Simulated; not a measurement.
Values are calculated unless marked as measured or tabulated.
Species: La2+. Configuration: [Xe] 5d1.

Code: a radial shooting solver on a logarithmic mesh with Libxc functionals. Model: scalar-relativistic Kohn-Sham, Wu-Cohen GGA, spin-polarised, spherical densities, point nucleus; open shells are filled with parallel spins first (spin-orbit coupling, left out, can overturn this in heavy ions).

Energy parts (Ry):
part                       energy
total                 -16983.6418
kinetic                17965.2443
electron-nucleus      -41052.9085
Hartree                 6507.9208
exchange-correlation    -403.8984

Orbitals (lengths in bohr, moments of r in powers of bohr):
| orbital | occ. | eigenvalue (Ry) | <1/r> |
|---|---|---|---|
| 1s up | 1 | -2848.875 | 62.01 |
| 1s down | 1 | -2848.875 | 62.01 |
| 2s up | 1 | -454.2961 | 14.28 |
| 2s down | 1 | -454.2937 | 14.28 |
| 2p up | 3 | -407.3234 | 13.55 |
| 2p down | 3 | -407.3216 | 13.55 |
| 3s up | 1 | -97.89378 | 5.169 |
| 3s down | 1 | -97.89264 | 5.169 |
| 3p up | 3 | -82.89352 | 4.900 |
| 3p down | 3 | -82.89226 | 4.900 |
| 3d up | 5 | -61.32061 | 4.646 |
| 3d down | 5 | -61.31865 | 4.646 |
| 4s up | 1 | -20.50609 | 2.151 |
| 4s down | 1 | -20.50238 | 2.151 |
| 4p up | 3 | -15.62660 | 1.984 |
| 4p down | 3 | -15.62317 | 1.984 |
| 4d up | 5 | -8.56534 | 1.724 |
| 4d down | 5 | -8.56173 | 1.725 |
| 5s up | 1 | -3.80260 | 0.8505 |
| 5s down | 1 | -3.77527 | 0.8546 |
| 5p up | 3 | -2.58495 | 0.7284 |
| 5p down | 3 | -2.54685 | 0.7336 |
| 5d up | 1 | -1.10175 | 0.4989 |
| 5d down | 0 | -1.04629 | 0.5018 |

The highest occupied level is 5d up at -14.990 eV. Spin moment in Bohr magnetons: 1.

Cost: the calculation behind this took 0.32 s of wall time on one thread (processor not recorded).
